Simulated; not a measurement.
# Which method gave which barrier?

Saddle point of CH6ClGaO, closed shell (CH₄ClGaO ([CH3][Ga]([OH])[Cl]) + H₂ → CH₄ClGa ([CH3][GaH][Cl]) + H₂O (still joined by a long Ga–O bond); bonds formed: Ga1–H6, O2–H5; bonds broken: H5–H6; bonds weakened to dative contacts: Ga1–O2), PBE0-D4/def2-TZVP structure:

| atom | x (Å) | y (Å) | z (Å) |
| --- | --- | --- | --- |
| Ga1 | -0.4253 | 0.1673 | -0.0840 |
| O2 | 0.7980 | 1.1940 | -1.1965 |
| C3 | 0.1969 | -1.4942 | 0.7091 |
| Cl4 | -2.4247 | 0.5058 | -0.8206 |
| H5 | 0.4930 | 1.7605 | -0.0623 |
| H6 | 0.0442 | 1.6874 | 0.8286 |
| H7 | 0.3765 | 1.6285 | -1.9456 |
| H8 | 1.2412 | -1.4003 | 1.0081 |
| H9 | -0.4059 | -1.7467 | 1.5824 |
| H10 | 0.1060 | -2.3023 | -0.0192 |

Computed with an electronic-structure code (basis: def2-TZVPP, with def2-QZVPP for the basis limit); correlated methods freeze the cores. Filled d shells of the heavier atoms are correlated. The def2 sets are not built for correlating such inner shells, so the correlated values are less sure here. B3LYP uses VWN-RPA correlation. Extrapolation: Hartree–Fock as exp(−7.88 √X), correlation as X^−2.97. Four methods, as single points on the PBE0-D4 structures, gave these electronic barriers from the start structure: 0.864, 1.069, 1.157, 1.486 eV.

Task: The methods were, in alphabetical order, B3LYP-D4, BHLYP-D4, HF, PBE-D4. Which gave which? (Judge from chemistry; the calculation decides.)

Result: Computed: PBE-D4 0.864; B3LYP-D4 1.069; BHLYP-D4 1.157; HF 1.486 eV. For comparison, CCSD(T) at an estimated basis limit (MP2 extrapolated from triple and quadruple zeta, plus CCSD(T) − MP2 in triple zeta) gives 1.122 eV.

T1 diagnostic: at most 0.013.

Labels in which every atom is bracketed show which atoms are joined, not bond orders.

For scale, one of the runs: CCSD(T)/def2-TZVPP, 236 basis functions, launched by `dft run in.yaml --threads 8 --pin off --events-out ev --progress --plain --max-ram 19148MiB`. The run took 25 s on 8 CPU threads of an Intel Xeon 6975P-C (shared host), with 4.7 GiB of host memory at its peak.
